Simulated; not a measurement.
Reactions of C₂H₈AlBO, SMILES `[BH2][AlH][CH2]OC`.

Isolated molecules relaxed with PBE0-D4/def2-TZVP; ΔE leaves out vibrations. CCSD(T)/CBS is the MP2 limit (def2-TZVPP, def2-QZVPP) plus CCSD(T) − MP2 in def2-TZVPP, frozen cores. This one scheme is used for every species, atoms too. Open shells (•) are unrestricted, without spin–orbit coupling. Spin–orbit coupling would lower the free atoms: a little for Al, B, C, O. For Br, Ga outer-core shells are correlated without core-valence functions, so the limit isn't a true one: a few kJ/mol of doubt a bond, and 10 to 20 or more in all where bonds break to atoms. Scalar relativity is left out up to krypton. Each species was taken in one conformer, which may not be the lowest. Close contacts that the SMILES don't draw, and that count in the energies: Ga···O 2.22 Å in `CO[CH2][AlH][GaH2]`.

```tsv
reaction	CCSD(T)/CBS(def2) (eV)
`[BH2][AlH][CH2]OC` + `[GaH3]` → `CO[CH2][AlH][GaH2]` + BH₃	-0.88
`[BH2][AlH][CH2]OC` + `O=CO[SiH3]` → `[BH2][AlH][O][SiH3]` + `COCC=O`	-1.59
`[BH2][AlH][CH2]OC` + `COC=O` → `BC(=O)OC` + `CO[CH2][AlH2]`	?
`[BH2][AlH][CH2]OC` + `BO` → `B[O][AlH][BH2]` + dimethyl ether	?
`[BH2][AlH][CH2]OC` + `CO[SiH](O)F` → `CO[CH2][AlH][CH3]` + `BO[SiH](O)F`	-2.74
`[BH2][AlH][CH2]OC` + `OB(O)Br` → `CO[CH2][AlH][OH]` + `BB(O)Br`	-0.44
`[BH2][AlH][CH2]OC` + CH₄ → `CO[CH2][AlH][CH3]` + BH₃	-0.23
`[BH2][AlH][CH2]OC` + `CN([SiH3])[SiH2]F` → `[BH2][AlH][N](C)[SiH3]` + `COC[SiH2]F`	-0.28
`[BH2][AlH][CH2]OC` + `FC([SiH3])S` → `BSC(F)[SiH3]` + `CO[CH2][AlH2]`	-1.37
`[BH2][AlH][CH2]OC` → Al• + B• + 2 C• + 8 H• + O•	?
```

(1) Fill in the missing values. (Best estimate.)

Largest T1 diagnostic: 0.018, for `BC(=O)OC`.

Answers

(1) Computed: `[BH2][AlH][CH2]OC` + `COC=O` → `BC(=O)OC` + `CO[CH2][AlH2]`: -0.40 eV; `[BH2][AlH][CH2]OC` + `BO` → `B[O][AlH][BH2]` + dimethyl ether: -1.72 eV; `[BH2][AlH][CH2]OC` → Al• + B• + 2 C• + 8 H• + O•: +45.69 eV.

Wall-clock times of runs on species here (4 to 14 atoms): PBE0-D4/def2-TZVPP single point (25 runs), 0.25 to 4.2 s each on 2 to 4 threads, plus one NVIDIA H100 GPU for one of the runs; PBE0-D4/def2-TZVP vibrational analysis (22 runs), 1.7 s to 3.9 min each on 2 to 4 threads, plus one NVIDIA H100 GPU for one of the runs. They ran on various AMD EPYC, Arm Neoverse and Intel Xeon processors (where recorded). Some hosts and some GPUs were shared with other jobs. The program was a development build.
